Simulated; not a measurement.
CH4BrFGe (`F[CH2][GeH2][Br]`). Charge 0, multiplicity 1.

Cartesian coordinates in Å:
```
F -0.913 1.407 1.188
C -0.242 0.210 1.006
Ge 0.140 -0.044 -0.911
Br 1.252 -2.069 -1.035
H -0.865 -0.607 1.378
H 0.690 0.235 1.576
H 1.080 1.035 -1.460
H -1.142 -0.167 -1.743
```

(1) What are the harmonic wavenumbers in cm⁻¹ at PBE0-D4/def2-TZVP (finite differences of forces, unscaled)? (Best estimate.)

(2) Is this a minimum?

(3) Give the ideal-gas thermochemistry at 298.15 K and 1 bar (rigid rotor, harmonic oscillator; point group Cs, symmetry number 1).

(4) And at 400, 500, 600, 800 and 1000 K?

Results:

(1) The program gave: 60, 87, 247, 318, 440, 589, 619, 742, 842, 865, 1069, 1241, 1305, 1467, 2172, 2183, 3065, 3129.

(2) Yes, all 18 modes are real.

(3) Zero-point energy 122.3 kJ/mol; H(298) − E = 140.9 kJ/mol; entropy 348.5 J/(mol·K), of which translation 174.1, rotation 117.0, vibration 57.3; G(298) − E = 37.0 kJ/mol. Modes under 100 cm⁻¹ are hindered rotations or soft bends, so the harmonic entropy is rough.

(4) 
```json
{"T (K)": "400", "H − E (kJ/mol)": "150.8", "S (J/mol/K)": "376.8", "G − E (kJ/mol)": "0.1"}
{"T (K)": "500", "H − E (kJ/mol)": "161.8", "S (J/mol/K)": "401.3", "G − E (kJ/mol)": "-38.9"}
{"T (K)": "600", "H − E (kJ/mol)": "173.8", "S (J/mol/K)": "423.3", "G − E (kJ/mol)": "-80.1"}
{"T (K)": "800", "H − E (kJ/mol)": "200.3", "S (J/mol/K)": "461.3", "G − E (kJ/mol)": "-168.7"}
{"T (K)": "1000", "H − E (kJ/mol)": "229.2", "S (J/mol/K)": "493.5", "G − E (kJ/mol)": "-264.2"}
```

Wall-clock times of runs on this molecule (8 atoms): PBE0-D4/def2-TZVP relaxation, 24 s; PBE0-D4/def2-TZVP vibrational analysis, 3.5 min. They ran on 4 threads of Arm Neoverse V2 (where recorded). Some hosts were shared, so the times are rough. The program was a development build.
